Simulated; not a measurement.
Hg III, 78 electrons, occupied as [Xe] 4f14 5d10.

Calculated with a radial shooting solver on a logarithmic mesh with Libxc functionals: Dirac Kohn-Sham, Wu-Cohen GGA, spin-unpolarised, spherical densities, point nucleus.

Energy parts (eV):
part                       energy
total                  -534969.84
kinetic                 617451.22
electron-nucleus      -1348544.86
Hartree                 206244.63
exchange-correlation    -10120.82

Orbitals (lengths in bohr, moments of r in powers of bohr; <r^-3> diverges for s and p1/2):
orbital  occ.  eigenvalue (eV)  <r^-3>      <r>      <r^2>  small-component weight
1s1/2       2        -83060.68       -  0.01658  0.0003807                9.26e-02
2s1/2       2        -14724.16       -  0.06924   0.005737                2.13e-02
2p1/2       2        -14127.00       -  0.05692   0.004053                2.14e-02
2p3/2       4        -12178.74   21440  0.06560   0.005240                1.89e-02
3s1/2       2        -3508.145       -   0.1801    0.03724                7.12e-03
3p1/2       2        -3239.433       -   0.1704    0.03392                7.06e-03
3p3/2       4        -2807.917    5010   0.1863    0.04032                6.35e-03
3d3/2       4        -2363.383   876.4   0.1621    0.03086                6.24e-03
3d5/2       6        -2270.944   723.1   0.1670    0.03260                6.05e-03
4s1/2       2        -786.0921       -   0.3991     0.1800                2.43e-03
4p1/2       2        -670.9454       -   0.4011     0.1833                2.33e-03
4p3/2       4        -566.6999    1214   0.4354     0.2155                2.06e-03
4d3/2       4        -378.6295   191.2   0.4425     0.2264                1.86e-03
4d5/2       6        -359.2025   154.1   0.4537     0.2378                1.79e-03
5s1/2       2        -137.1726       -   0.9023     0.9136                6.23e-04
4f5/2       6        -117.1848   32.69   0.4793     0.2774                1.42e-03
4f7/2       8        -112.9919   31.03   0.4861     0.2853                1.39e-03
5p1/2       2         -99.1934       -   0.9719      1.067                5.37e-04
5p3/2       4         -80.8887   209.0    1.069      1.292                4.52e-04
5d3/2       4         -29.9832   19.58    1.411      2.327                2.61e-04
5d5/2       6         -28.0579   15.22    1.465      2.510                2.43e-04

The highest occupied level is 5d5/2 at -28.058 eV. Summed over all electrons, <r^2> = 42.03 bohr^2, which gives a Langevin (diamagnetic) susceptibility term of -33.3 x 10^-6 cm^3/mol. The density falls to 0.001 e/bohr^3 at r = 3.45 bohr.

Timing: the calculation behind this took 0.17 s (wall time) on one thread (processor not recorded).
